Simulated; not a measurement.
Computed with an electronic-structure code on PBE0-D4/def2-TZVP structures; ΔE is electronic, products minus reactants. CBS: MP2 limit from def2 TZ/QZ plus the TZ coupled-cluster correction, frozen cores. This one scheme is used for every species. DFT in def2-TZVPP. One conformer a species, not always the lowest.

`B[SiH](C)CF` + `[SiH3]N[SiH3]` → `C[SiH2]CF` + `B[SiH2]N[SiH3]`  (redistribution)

`B[SiH](C)CF`:

Cartesian coordinates in Å:
```
B 1.669 0.641 1.007
Si -0.043 0.474 -0.032
C -1.486 -0.245 0.922
C 0.225 -0.517 -1.632
F 0.607 -1.823 -1.311
H 1.686 0.744 2.200
H 2.723 0.699 0.443
H -0.362 1.873 -0.472
H -1.652 0.306 1.851
H -1.289 -1.288 1.179
H -2.407 -0.210 0.334
H 1.014 -0.078 -2.250
H -0.685 -0.577 -2.239
```

`[SiH3]N[SiH3]`:

Cartesian coordinates in Å:
```
Si -0.601 -0.820 1.184
N 0.387 0.337 0.371
Si 0.471 0.697 -1.315
H -1.234 -1.670 0.147
H -1.668 -0.184 2.006
H 0.214 -1.664 2.101
H 0.954 0.922 0.969
H -0.302 -0.348 -2.030
H 1.881 0.697 -1.790
H -0.102 2.033 -1.643
```

`C[SiH2]CF`:

Cartesian coordinates in Å:
```
C 0.429 1.514 0.163
Si 0.045 -0.064 -0.758
C -0.402 -1.449 0.456
F -1.478 -1.060 1.254
H 0.643 2.330 -0.530
H 1.296 1.385 0.815
H -0.422 1.805 0.781
H -1.091 0.137 -1.697
H 1.225 -0.541 -1.535
H 0.438 -1.687 1.118
H -0.683 -2.370 -0.066
```

`B[SiH2]N[SiH3]`:

```xyz
12

B     2.129    1.427    0.389
Si    0.987   -0.203    0.164
N    -0.624    0.161   -0.359
Si   -2.039   -0.817   -0.233
H     3.180    1.344    0.955
H     1.837    2.496   -0.064
H     1.742   -1.064   -0.808
H     0.883   -1.002    1.417
H    -0.712    0.998   -0.919
H    -2.358   -1.563   -1.484
H    -3.221    0.027    0.092
H    -1.800   -1.803    0.851
```

```
           level  ΔE (eV)
          B2PLYP    -0.01
CCSD(T)/def2-SVP     0.02
  MP2/def2-QZVPP     0.01
   MP2/CBS(def2)     0.01
```

(1) What does CCSD(T)/CBS give? (Best estimate.)

Largest T1 diagnostic among the species: 0.011.

Results:

(1) The program gave: 0.00 eV. The listed levels differ from it by -0.01, 0.02, 0.01, 0.01 eV.

Leaving LDA and LC-ωPBE aside and taking each functional with its dispersion term where it has one, the values, not all of them listed here, spread over 0.03 eV, from B97M-V to BHLYP-D4.

CCSD(T)/CBS has its own doubt, a few kJ/mol and more with outer-core shells, so smaller differences from it don't rank the levels.

Wall-clock times of runs on species here (10 to 13 atoms): LC-wPBE/def2-TZVPP single point (4 runs), 2.8 to 4.3 s each on 2 to 4 threads; BHLYP-D4/def2-TZVPP single point (4 runs), 2.8 to 6 s each on 2 to 4 threads; B97M-V/def2-TZVPP single point (4 runs), 6.5 to 13 s each on 2 to 4 threads; CCSD(T)/def2-QZVPP single point, 17 s on one NVIDIA H100 GPU, with 2 threads; PBE0-D4/def2-TZVP relaxation (4 runs), 26 to 63 s each on 2 to 4 threads; PBE0-D4/def2-TZVP vibrational analysis (4 runs), 2.2 to 3.7 min each on 2 to 4 threads. The processor was Arm Neoverse V1 (where recorded). Some hosts and some GPUs were shared, so the times are rough. The program was a development build.
